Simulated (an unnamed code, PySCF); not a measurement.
C₄H₄N (SMILES [c-]1ccc[nH]1), charge -1, singlet, geometry from GFN2-xTB, with bond 1-2 at 1.8 times its length. Base run: CASSCF(2,2)/6-31G (PySCF).

Input for PySCF:
```python
from pyscf import gto, scf, mcscf
import numpy

mol = gto.M(
    atom='''
H    -0.00269788    0.00507493    2.93560209
N    -0.00126690    0.06226066    1.11454632
C    -0.00536836    1.24878006    0.38025704
C     0.00402321   -1.07819475    0.34249460
C    -0.00216324    0.74976132   -0.93377641
C     0.00353821   -0.66177312   -0.96168226
H     0.00762357   -2.07251365    0.77880786
H    -0.00381748    1.36563644   -1.83533637
H     0.00694517   -1.31087927   -1.83529748
''',
    basis='6-31g',
    charge=-1,
    verbose=4,
)

mf = scf.RHF(mol)
mf.kernel()
mc = mcscf.CASSCF(mf, 2, 2)
mc.fix_spin_(ss=0.0)
mc.kernel()
occ = numpy.linalg.eigvalsh(mc.fcisolver.make_rdm1(mc.ci, mc.ncas, mc.nelecas))[::-1]
ss = mc.fcisolver.spin_square(mc.ci, mc.ncas, mc.nelecas)[0]
print('natural occupations', occ.round(4), ' <S^2>', round(ss, 4))
```

Programs used: unnamed code, PySCF; a row that names a program was run with it.

Each row names what was changed in the base input (with any setting that the change needs).

```csv
change,ΔE vs base (kcal/mol),natural occupations,<S^2> of the state
base,0.000,1.96 0.04,0.00
code = unnamed,-28.23,-,-
"active space = 6 electrons, 7 orbitals",?,?,0.00
orbitals = fixed (CASCI),9.33,2.00 0.00,0.00
"active space = 10 electrons, 8 orbitals",-69.2,1.98 1.98 1.96 1.95 1.79 0.25 0.07 0.02,0.00
correction = SC-NEVPT2,-305.6,1.96 0.04,0.00
orbitals = fixed (CASCI); correction = SC-NEVPT2,?,2.00 0.00,0.00
"active space = 10 electrons, 9 orbitals",?,?,0.00
"active space = 6 electrons, 5 orbitals",-43.52,1.99 1.95 1.79 0.21 0.06,0.00
solver = newton,0.085,1.99 0.01,0.00
"active space = 4 electrons, 5 orbitals",-41.42,1.94 1.78 0.22 0.06 0.00,0.00
```

**Question.** Some entries are withheld; supply them.

**Answer.** 
- active space = 6 electrons, 7 orbitals, ΔE vs base (kcal/mol): -57.37
- active space = 6 electrons, 7 orbitals, natural occupations: 1.97 1.94 1.80 0.20 0.07 0.02 0.00
- orbitals = fixed (CASCI); correction = SC-NEVPT2, ΔE vs base (kcal/mol): -300.0
- active space = 10 electrons, 9 orbitals, ΔE vs base (kcal/mol): -85.1
- active space = 10 electrons, 9 orbitals, natural occupations: 1.99 1.97 1.95 1.94 1.65 0.38 0.07 0.03 0.01

Active orbitals are taken around the Fermi level unless the row says otherwise; CASSCF can end in different local minima, and two programs can end on different orbitals. Here the base run ends in a higher local minimum, 28.23 kcal/mol above the CASSCF(2,2) solution that the unnamed code finds, and every ΔE is measured from that higher solution. State-averaged rows give the lowest state.
